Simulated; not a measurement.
A set of 12 reactions (redistribution), with CCSD(T)/CBS values in kJ/mol:

```
                                                                                       reaction      ΔE
                                           `CNB(N)O` + `C[O][AlH2]` → `CNBO` + `C[O][AlH][NH2]`   -26.7
                                     `N[SiH2][SeH]` + `CB(Cl)CF` → `N[SiH](F)[SeH]` + `CB(C)Cl`  -252.3
                        `C#CB(O)F` + `[CH3][SnH]([NH2])[F]` → `NB(O)F` + `C#[C][SnH]([CH3])[F]`   -68.5
                                        `NB(O)CF` + `[SiH3][SiH3]` → `OB([SiH3])CF` + `N[SiH3]`    93.8
    `[AlH2][SiH]([SiH3])[SiH3]` + `CB(F)[SiH3]` → `F[B]([AlH2])[SiH3]` + `C[SiH]([SiH3])[SiH3]`    84.1
`[OH][GaH][SeH]` + `C[O][Zr]([OH])([SeH])[O]C` → `C[O][Zr]([SeH])([SeH])[O]C` + `[OH][GaH][OH]`    54.5
                `C#CB(O)F` + `F[Si]([SiH3])([SiH3])Cl` → `C#CB(F)F` + `O[Si]([SiH3])([SiH3])Cl`    29.0
                                  `O[CH2][SnH3]` + `CCCO[SiH3]` → `CC[CH2][SnH3]` + `OCO[SiH3]`   -41.2
                `[NH2][Ti]([OH])([OH])[Cl]` + `OB(O)CF` → `[OH][Ti]([OH])([F])[Cl]` + `NCB(O)O`  -133.8
              `CO[SiH](F)[SeH]` + `[OH][In]([F])[SH]` → `F[SiH](F)[SeH]` + `C[O][In]([OH])[SH]`     0.8
                                `P[SiH2][SeH]` + `C#C[SiH2]CO` → `C#C[SiH2]P` + `OC[SiH2][SeH]`     5.2
             `[NH2][In]([F])[SH]` + `O[SiH2][SiH2]Br` → `[NH2][In]([F])[Br]` + `O[SiH2][SiH2]S`    -2.7
```

Gas-phase electronic energies from the program, PBE0-D4/def2-TZVP geometries. CCSD(T)/CBS is the MP2 limit (def2-TZVPP, def2-QZVPP) plus CCSD(T) − MP2 in def2-TZVPP, frozen cores. This one scheme is used for every species. Functionals use def2-TZVPP. B3LYP here is the variant with VWN-RPA as its local correlation; programs differ in this. def2 core potentials past Kr. For Br, Ga, In, Se, Sn, Ti, Zr outer-core shells are correlated without core-valence functions, which leaves a few kJ/mol of doubt a bond. Scalar relativity is left out up to krypton. One conformer a species, not always the lowest.

(1) Give the mean, mean absolute and largest difference (level minus CCSD(T)/CBS, kJ/mol) for: PBE-D4, PBE0-D4, ωB97X-V, ωB97M-V, PBE0, B3LYP, HF/def2-TZVPP, MP2/def2-TZVPP, CCSD/def2-TZVPP, CCSD(T)/def2-TZVPP, HF/def2-QZVPP, MP2/def2-QZVPP, SCS-MP2/def2-QZVPP, CCSD/CBS(def2). (Best estimate.)

The largest T1 diagnostic in the set is 0.024, for `[NH2][Ti]([OH])([OH])[Cl]` (customary mark 0.02).

CCSD(T)/CBS is a level of theory with its own doubt, and the functionals carry their triple-zeta basis error, so these figures describe this set and don't rank the functionals.

Answers

(1) Computed: 
```
             level  mean  mean absolute  largest
            PBE-D4   3.9            5.9     20.4
           PBE0-D4   2.9            5.0     13.2
           ωB97X-V   1.7            4.1     12.2
           ωB97M-V   1.3            3.3      8.6
              PBE0   3.0            4.9     14.1
             B3LYP   2.6            4.2     13.3
     HF/def2-TZVPP   0.6            5.3     13.6
    MP2/def2-TZVPP  -3.0            3.9     -9.5
   CCSD/def2-TZVPP  -0.8            2.1     -6.5
CCSD(T)/def2-TZVPP  -1.0            2.3      4.8
     HF/def2-QZVPP   0.3            4.9     12.6
    MP2/def2-QZVPP  -2.6            3.4    -10.3
SCS-MP2/def2-QZVPP  -1.9            2.0     -4.3
    CCSD/CBS(def2)   0.2            1.0      4.6
```

Wall-clock times of runs on species here (6 to 15 atoms): PBE-D4/def2-TZVPP single point (47 runs), 0.65 to 13 s each on 2 to 4 threads, plus one NVIDIA H100 GPU for 2 of the runs; B97M-V/def2-TZVPP single point (37 runs), 2 to 26 s each on 2 to 4 threads, plus one NVIDIA H100 GPU for 2 of the runs; wB97M-V/def2-TZVPP single point (47 runs), 2.3 to 68 s each on 2 to 4 threads, plus one NVIDIA H100 GPU for 2 of the runs; MP2/def2-QZVPP single point (43 runs), 3.5 to 56 s each on 2 to 4 threads, plus one NVIDIA H100 GPU for 5 of the runs; PBE0-D4/def2-TZVP relaxation (47 runs), 4 s to 8 min each on 2 to 4 threads, plus one NVIDIA H100 GPU for 5 of the runs; PBE0-D4/def2-TZVP vibrational analysis (35 runs), 15 s to 4.3 min each on 2 to 4 threads, plus one NVIDIA H100 GPU for 3 of the runs. They ran on various AMD EPYC, Arm Neoverse and Intel Xeon processors (where recorded). Some hosts and some GPUs were shared, so the times are rough. The program was a development build.
